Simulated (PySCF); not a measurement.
# 2p core levels of Ga(OMe2)Cl3

Ga(OMe2)Cl3, C2H6Cl3GaO.
Bonds: Ga1–O2, Ga1–Cl11, Ga1–Cl12, Ga1–Cl13, O2–C3, O2–C4. Hydrogens: H5, H6, H7 on C3; H8, H9, H10 on C4.

Method used: delta-SCF UKS SCAN, pcX-2 on the ionised atom, pcseg-1 elsewhere, spin-free X2C in PySCF. These are vertical core ionisation energies against the vacuum level, from separate self-consistent calculations with and without the core hole. 2p3/2 and 2p1/2 are the ΔSCF energy of one spin-free 2p hole plus the eigenvalues of a spin–orbit and ligand-field matrix of the shell. The splitting includes the ligand field, and 2p3/2 is the mean of two sublevels.

**Question.** Give the 2p3/2 and 2p1/2 binding energies and the splitting.

**Answer.** 
```tsv
atom	environment	2p3/2 (eV)	2p1/2 (eV)	splitting (eV)	mean of the shell (eV)
Cl11/Cl12/Cl13	chlorine bonded to Ga	205.48	207.13	1.65	206.03
```

**Question.** What are the 1s binding energies of the same atoms?

**Answer.** Cl11/Cl12/Cl13 2828.07 eV.

**Question.** Which Kα1 and Kα2 emission energies and wavelengths follow?

**Answer.** The photon carries the difference of the 1s-hole and 2p-hole states, both at the ground state's geometry; λ = 12398.42 eV Å/E.

| atom | Kα1 (eV) | Kα2 (eV) | λ(Kα1) (Å) | λ(Kα2) (Å) |
| --- | --- | --- | --- | --- |
| Cl11/Cl12/Cl13 | 2622.59 | 2620.94 | 4.7275 | 4.7305 |

**Question.** And the 1s levels of the other atoms?

**Answer.** C3/C4 (carbon bonded to O and 3 H) 293.45 eV; O2 (oxygen bonded to 2 C and Ga) 540.69 eV.

One atom of each set of topologically equivalent atoms was ionised and stands for the set; in this conformer not all members are related by symmetry, and their own values weren't computed. No level of gallium is listed. Geometry: PBE0-D3(BJ)/def2-SVP; no solvent, vibrations or thermal averaging.

Cost: the PySCF run behind this (13 atoms in its input) needed 39 s of wall time on one thread of Arm Neoverse V1, with a peak memory of 0.69 GiB. The host was shared, so the time is rough.
